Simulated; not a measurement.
All-electron atom: the berkelium ion Bk64+ in [Ar] 3d10 4s2 4p3. Method: non-relativistic Kohn-Sham, LDA (Slater exchange, Perdew-Wang correlation), spin-unpolarised, spherical densities, point nucleus; relativity is left out, which matters for an element this heavy; computed with a radial shooting solver on a logarithmic mesh with Libxc functionals.

Radial electron density D(r) = 4 pi r^2 rho(r):

| r (bohr) | D(r) (e/bohr) |
|---|---|
| 0.0009349 | 6.051 |
| 0.001054 | 7.516 |
| 0.001188 | 9.310 |
| 0.00134 | 11.49 |
| 0.001511 | 14.13 |
| 0.001703 | 17.31 |
| 0.001921 | 21.10 |
| 0.002148 | 25.26 |
| 0.002422 | 30.45 |
| 0.002731 | 36.46 |
| 0.003079 | 43.34 |
| 0.003472 | 51.07 |
| 0.003914 | 59.61 |
| 0.004413 | 68.84 |
| 0.004976 | 78.56 |
| 0.005566 | 87.80 |
| 0.006275 | 97.51 |
| 0.007075 | 106.6 |
| 0.007978 | 114.4 |
| 0.008995 | 120.5 |
| 0.01014 | 124.5 |
| 0.01143 | 126.1 |
| 0.01289 | 125.4 |
| 0.01442 | 123.1 |
| 0.01626 | 119.9 |
| 0.01833 | 117.2 |
| 0.02067 | 116.6 |
| 0.0233 | 119.6 |
| 0.02628 | 126.9 |
| 0.02963 | 138.2 |
| 0.0334 | 151.8 |
| 0.03736 | 164.2 |
| 0.04212 | 173.8 |
| 0.0475 | 176.8 |
| 0.05355 | 172.2 |
| 0.06038 | 161.7 |
| 0.06808 | 149.8 |
| 0.07676 | 141.8 |
| 0.08654 | 141.5 |
| 0.0968 | 147.7 |
| 0.1091 | 156.1 |
| 0.1231 | 158.1 |
| 0.1387 | 147.1 |
| 0.1564 | 122.7 |
| 0.1764 | 91.35 |
| 0.1989 | 62.93 |
| 0.2242 | 44.26 |
| 0.2508 | 35.73 |
| 0.2828 | 31.17 |
| 0.3188 | 26.04 |
| 0.3595 | 18.61 |
| 0.4053 | 10.75 |
| 0.457 | 4.872 |
| 0.5152 | 1.690 |
| 0.5809 | 0.4372 |
| 0.6498 | 0.09266 |
| 0.7326 | 0.01248 |
| 0.826 | 0.001136 |

D(r) has 3 maxima, at r = 0.0117, 0.0467, 0.119 bohr, and minima at 0.0200, 0.0818 bohr, inside which lie 1.93, 11.42 electrons.

Run time: the run behind this took 0.08 s on one thread (processor not recorded).
